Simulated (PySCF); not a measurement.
How methods differ on the ionisation energy of Cf(89+)

Cf(89+) [He] 2s2 2p5 [2p1/2^2 2p3/2^3, M_J = 3/2] → Cf(90+) [He] 2s2 2p4 [2p1/2^2 2p3/2^2, M_J = 2], as a difference of total energies. Calculation: PySCF 2.14, in an even-tempered Gaussian basis (16 s from 92 bohr⁻², ratio 2.4; 14 p from 120 bohr⁻², ratio 2.4; 5 d from 400 bohr⁻², ratio 2.6; 4 f from 600 bohr⁻², ratio 2.6); the two-component X2C-1e Hamiltonian. Correlated levels: nothing frozen; the 26 highest virtual spinors dropped. "Screened" scales the spin-orbit matrix elements by Boettger's factors to mimic the two-electron term; Breit and QED terms are absent.

```tsv
method	ionisation energy (eV)
GHF (spin-free)	30885.2
GMP2 (spin-free)	30887.2
GHF (screened spin-orbit)	29523.4
GMP2 (screened spin-orbit)	29525.3
```

For this ion Breit and QED terms and the two-electron picture change, all absent here, outweigh the correlation shift from GHF to GMP2.

The spin-free rows relax to the high-spin LS determinant and lack the spin-orbit shift.

The labels give the starting determinants; with spin-orbit coupling the two ends relaxed to ⟨J²⟩ = 3.75, ⟨L²⟩ = 2.10, ⟨S²⟩ = 0.85 and ⟨J²⟩ = 6.00, ⟨L²⟩ = 3.38, ⟨S²⟩ = 1.41.

For comparison: 29500 ± 300 eV (theoretical estimate listed by NIST; NIST Atomic Spectra Database, ionization energies).
